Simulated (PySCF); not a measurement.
Someone meant to run HF/def2-SVP (PySCF) on H₂Zn, charge -1, doublet, at the geometry of the source list (a state made from the parent by changing its charge; the spin is typed, not shown lowest) (in this run its highest filled SCF level lies above zero, so its values depend strongly on the basis, on diffuse functions most of all).

Here is a job for PySCF.
```python
from pyscf import gto, scf

mol = gto.M(
    atom='''
Zn   -0.00000000   -0.00000000   -0.00000000
H     0.24640000   -1.47800000    0.07970000
H    -0.24640000    1.47800000
''',
    basis='def2-svp',
    charge=-1,
    spin=1,
    verbose=4,
)

mf = scf.UHF(mol)
mf.kernel()
mf.analyze()
```

What the program printed (banner, timings and long lists left out):

```
Traceback (most recent call last):
  File "input.py", line 3, in <module>
  File "site-packages/pyscf/gto/mole.py", line 119, in M
  File "site-packages/pyscf/gto/mole.py", line 2558, in build
  File "site-packages/pyscf/gto/mole.py", line 394, in format_atom
  File "site-packages/pyscf/gto/mole.py", line 394, in <listcomp>
  File "site-packages/pyscf/gto/mole.py", line 372, in str2atm
ValueError: Coordinates error in H    -0.24640000    1.47800000
```

What went wrong, and how is it mended?

The z coordinate of atom 3 was lost. The program stops before any SCF cycle: `ValueError: Coordinates error in H    -0.24640000    1.47800000`. Mend: give three coordinates.
```diff
     atom='''
-Zn   -0.00000000   -0.00000000   -0.00000000
-H     0.24640000   -1.47800000    0.07970000
-H    -0.24640000    1.47800000
+Zn   -0.000000   -0.000000   -0.000000
+H     0.246400   -1.478000    0.079700
+H    -0.246400    1.478000   -0.079700
 ''',
```
The mended run converges to -1778.56673 Eh.
